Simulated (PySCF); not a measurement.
Electron correlation in Es⁺ (einsteinium, charge +1)

[Rn] 5f10 6d1 7s1, one real determinant (an excited configuration). All numbers are calculated (PySCF 2.14, the spin-free X2C one-electron Hamiltonian (Gaussian nucleus), in cc-pVDZ-X2C (9s8p6d4f1g, 100 functions)). Frozen: [Xe] 4f14 5d10; 20 electrons correlated.

MP2 pair energies summed by pair of shells (mhartree):

```tsv
pair	energy	share (%)
5f-6p	-223.42	33.2
5f-5f	-222.32	33.1
6p-6p	-88.92	13.2
5f-6s	-39.41	5.9
6s-6p	-22.50	3.3
6p-6d	-18.64	2.8
6p-7s	-18.21	2.7
5f-6d	-16.42	2.4
5f-7s	-13.03	1.9
6s-6s	-3.78	0.6
6d-7s	-2.92	0.4
6s-6d	-1.65	0.2
6s-7s	-0.76	0.1
```

Total MP2 correlation energy: -671.97 mhartree.

Same-spin part -269.46 and opposite-spin part -402.52 mhartree; SCS-MP2 scales them by 1/3 and 6/5 to -572.84 mhartree.

The reference is one real determinant that mixes LS terms of this configuration.
